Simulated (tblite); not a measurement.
Compound: C4H11FSSi2.
Numbering: `[CH3:1][S:2]/[C:3](=[CH:4]\[CH2:5][SiH3:6])[SiH2:7][F:8]` (hydrogens: H9, H10, H11 on C1; H12 on C4; H13, H14 on C5; H15, H16, H17 on Si6; H18, H19 on Si7)

Computed geometry: GFN2-xTB, gas phase.

List the bond lengths, angles and torsions at this level.

| bond | length (Å) |
| --- | --- |
| C1–S2 | 1.817 |
| S2–C3 | 1.782 |
| C3=C4 | 1.340 |
| C4–C5 | 1.476 |
| C5–Si6 | 1.914 |
| C3–Si7 | 1.877 |
| Si7–F8 | 1.611 |
| C1–H9, C1–H10, C1–H11 | 1.086 |
| C4–H12 | 1.082 |
| C5–H13, C5–H14 | 1.091 |
| Si6–H15, Si6–H16, Si6–H17 | 1.463 |
| Si7–H18, Si7–H19 | 1.458 |

Bonds in one row agree within 0.01 Å and their mean is given. A selection of angles:
| angle | degrees |
| --- | --- |
| C1–S2–C3 | 102.5 |
| S2–C3–C4 | 118.6 |
| S2–C3–Si7 | 119.5 |
| C4–C3–Si7 | 121.7 |
| C3–C4–C5 | 126.1 |
| C4–C5–Si6 | 110.0 |
| C3–Si7–F8 | 105.9 |

Dihedral angles: C1–S2–C3–C4 -154° (antiperiplanar); S2–C3–C4–C5 0° (synperiplanar); C3–C4–C5–Si6 -96° (anticlinal); S2–C3–Si7–F8 171° (antiperiplanar). The mirror-image conformer, all signs reversed, is as good.

Si7 (fluorine-bound silicon) is distorted tetrahedral (angles from 104.0° to 114.1°). The C–C distances run from 1.340 Å (C3=C4, drawn double) to 1.476 Å (C4–C5, drawn single), a spread of 0.136 Å. The 2 C–S bonds span 1.782 Å (S2–C3, drawn single) to 1.817 Å (C1–S2, drawn single), a spread of 0.035 Å. Of the pairs four or more bonds apart, S2···H13 is among the closest relative to their van der Waals radii: 2.60 Å, 87 % of the sum of Bondi's values. The C–Si distances run from 1.877 Å (C3–Si7, drawn single) to 1.914 Å (C5–Si6, drawn single), a spread of 0.037 Å. Si6 (SiH3 silicon) is tetrahedral (angles from 108.2° to 110.8°).

Point group: C1 (no symmetry element, even within 0.4 Å). Its GFN2-xTB frequencies are all real (lowest 35 cm⁻¹). One conformer, not necessarily the lowest.

On Arm Neoverse N1, one thread, no GPU, shared host with 64 logical CPUs at a one-minute load of 60, this took 1.6 s wall. These figures are those of the optimisation.
